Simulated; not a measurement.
One change: `CC(C)=C[SiH3]` becomes `CC(C)=CCl`.

PBE0-D4/def2-TZVP geometries, multiplicity 1.

```json
{"property": "size of the dipole moment (B3LYP/def2-TZVPP) / D", "`CC(C)=C[SiH3]`": "1.64"}
{"property": "LUMO energy (PBE0/def2-TZVPP) / eV", "`CC(C)=C[SiH3]`": "-0.31"}
{"property": "size of the dipole moment (PBE/def2-TZVPP) / D", "`CC(C)=C[SiH3]`": "1.68"}
{"property": "HOMO energy (PBE/def2-TZVPP) / eV", "`CC(C)=C[SiH3]`": "-6.13"}
{"property": "HOMO–LUMO gap (ωB97M-V/def2-TZVPP) / eV", "`CC(C)=C[SiH3]`": "11.07"}
{"property": "HOMO–LUMO gap (B3LYP/def2-TZVPP) / eV", "`CC(C)=C[SiH3]`": "6.49"}
```

Q: Give the same properties after the change, and the shifts. (Best estimate.)

A: The calculation gave: 
| property | `CC(C)=CCl` | shift |
| --- | --- | --- |
| size of the dipole moment (B3LYP/def2-TZVPP) / D | 1.89 | 0.25 |
| LUMO energy (PBE0/def2-TZVPP) / eV | 0.24 | 0.55 |
| size of the dipole moment (PBE/def2-TZVPP) / D | 1.82 | 0.14 |
| HOMO energy (PBE/def2-TZVPP) / eV | -5.71 | 0.42 |
| HOMO–LUMO gap (ωB97M-V/def2-TZVPP) / eV | 11.33 | 0.26 |
| HOMO–LUMO gap (B3LYP/def2-TZVPP) / eV | 6.64 | 0.15 |

With PBE0 the HOMO rises by 0.36 eV and the LUMO rises by 0.55 eV, so the gap widens by about 0.19 eV. PBE moves the HOMO by 0.42 eV and ωB97M-V by 0.39 eV. Dipoles are sizes alone; their direction can turn.

Positive LUMOs are unbound, so they and the gaps depend on the basis.

B3LYP here is the variant with VWN-RPA as its local correlation; programs differ in this.

Wall times of runs on species here (12 to 15 atoms): PBE0-D4/def2-TZVPP single point (2 runs), 3.1 to 4.1 s each; B97M-V/def2-TZVPP single point, 10 s; wB97M-V/def2-TZVPP single point (2 runs), 11 to 15 s each; PBE0-D4/def2-TZVP relaxation (2 runs), 21 to 23 s each; PBE0-D4/def2-TZVP vibrational analysis, 3.3 min. They ran on 4 threads of Arm Neoverse V2. The hosts were shared with other jobs. The program was a development build.
